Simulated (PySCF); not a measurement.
C2H6Al2F4, singlet, geometry from GFN2-xTB (such geometries of metal compounds can be far from the true shape); CCSD(T)/STO-3G run with PySCF.

The PySCF input:
```python
from pyscf import gto, scf, cc

mol = gto.M(
    atom='''
Al    1.25537555   -0.04520550    0.01841484
Al   -1.25542875    0.04521618    0.01430249
C    -0.08384632    1.75854606   -0.19075182
H     0.88234424    2.03687963    0.27891306
H    -0.80184652    2.46316570    0.25456678
H    -0.00085581    2.03168938   -1.24984540
F     1.95803689    0.04930675    1.50313152
F     2.19298523    0.17648401   -1.31401683
C     0.08446437   -1.75867018   -0.18932952
H    -0.88324881   -2.03669797    0.27737232
H     0.80101176   -2.46299805    0.25878191
H     0.00491839   -2.03250526   -1.24850878
F    -1.96291507   -0.04832707    1.49678753
F    -2.18870037   -0.17734453   -1.32102635
''',
    basis='sto-3g',
    verbose=4,
)

mf = scf.RHF(mol)
mf.kernel()

mycc = cc.CCSD(mf, frozen=16)
mycc.kernel()
et = mycc.ccsd_t()
print('E(CCSD(T)) = %.10f' % (mycc.e_tot + et))
```

Output, abridged:

```
PySCF version 2.14.0

[INPUT] verbose = 4
[INPUT] num. atoms = 14
[INPUT] num. electrons = 80
[INPUT] charge = 0
[INPUT] spin (= nelec alpha-beta = 2S) = 0
[INPUT] symmetry False subgroup None
[INPUT] Mole.unit = angstrom
[INPUT] Symbol           X                Y                Z      unit          X                Y                Z       unit  Magmom
[...]
nuclear repulsion = 568.377525704773
number of shells = 34
number of NR pGTOs = 162
number of NR cGTOs = 54
basis = sto-3g
ecp = {}

******** <class 'pyscf.scf.hf.RHF'> ********
method = RHF
initial guess = minao
damping factor = 0
level_shift factor = 0
DIIS = <class 'pyscf.scf.diis.CDIIS'>
diis_start_cycle = 1
diis_space = 8
diis_damp = 0
SCF conv_tol = 1e-09
SCF conv_tol_grad = None
SCF max_cycles = 50
direct_scf = True
direct_scf_tol = 1e-13
Set gradient conv threshold to 3.16228e-05
Initial guess from minao.
init E= -948.586728442473
[...]
cycle= 1 E= -948.414927622876  delta_E= 0.172  |g|= 0.68  |ddm|= 4.16
[...]
cycle= 2 E= -948.644549078448  delta_E= -0.23  |g|= 0.178  |ddm|= 1.48
[...]
cycle= 3 E= -948.657062161832  delta_E= -0.0125  |g|= 0.0437  |ddm|= 0.285
[...]
cycle= 4 E= -948.658384891172  delta_E= -0.00132  |g|= 0.0107  |ddm|= 0.108
[...]
cycle= 5 E= -948.658467016018  delta_E= -8.21e-05  |g|= 0.0027  |ddm|= 0.0277
[...]
cycle= 6 E= -948.658472783663  delta_E= -5.77e-06  |g|= 0.000413  |ddm|= 0.00812
[...]
cycle= 7 E= -948.658472924013  delta_E= -1.4e-07  |g|= 7.64e-05  |ddm|= 0.00133
[...]
cycle= 8 E= -948.658472929442  delta_E= -5.43e-09  |g|= 2.06e-05  |ddm|= 0.000255
[...]
cycle= 9 E= -948.65847292986  delta_E= -4.17e-10  |g|= 3.19e-06  |ddm|= 8.07e-05
[...]
Extra cycle  E= -948.658472929866  delta_E= -6.37e-12  |g|= 1.31e-06  |ddm|= 6.9e-06
converged SCF energy = -948.658472929866

******** <class 'pyscf.cc.ccsd.CCSD'> ********
CC2 = 0
CCSD nocc = 24, nmo = 38
frozen orbitals 16
max_cycle = 50
direct = 0
conv_tol = 1e-07
conv_tol_normt = 1e-05
diis_space = 6
diis_start_cycle = 0
diis_start_energy_diff = 1e+09
Init t2, MP2 energy = -948.885420699206  E_corr(MP2) -0.22694776934048
Init E_corr(CCSD) = -0.226947769341362
cycle = 1  E_corr(CCSD) = -0.258038628289263  dE = -0.0310908589  norm(t1,t2) = 0.0812103
cycle = 2  E_corr(CCSD) = -0.275255979762882  dE = -0.0172173515  norm(t1,t2) = 0.0251858
cycle = 3  E_corr(CCSD) = -0.278442936470699  dE = -0.00318695671  norm(t1,t2) = 0.0123437
cycle = 4  E_corr(CCSD) = -0.281983601755491  dE = -0.00354066528  norm(t1,t2) = 0.00462736
cycle = 5  E_corr(CCSD) = -0.282016403538111  dE = -3.28017826e-05  norm(t1,t2) = 0.000873357
cycle = 6  E_corr(CCSD) = -0.282009400295656  dE = 7.00324245e-06  norm(t1,t2) = 0.000404698
cycle = 7  E_corr(CCSD) = -0.282009991123884  dE = -5.90828228e-07  norm(t1,t2) = 8.41399e-05
cycle = 8  E_corr(CCSD) = -0.28200997798451  dE = 1.31393737e-08  norm(t1,t2) = 4.17838e-05
cycle = 9  E_corr(CCSD) = -0.282009413597967  dE = 5.64386544e-07  norm(t1,t2) = 1.97269e-05
cycle = 10  E_corr(CCSD) = -0.282009602223872  dE = -1.88625905e-07  norm(t1,t2) = 5.30006e-06
cycle = 11  E_corr(CCSD) = -0.282009641756029  dE = -3.95321565e-08  norm(t1,t2) = 2.41632e-06
CCSD converged
E(CCSD) = -948.9404825716221  E_corr = -0.2820096417560287
CCSD(T) correction = -0.0104144142171944
E(CCSD(T)) = -948.9508969858
```
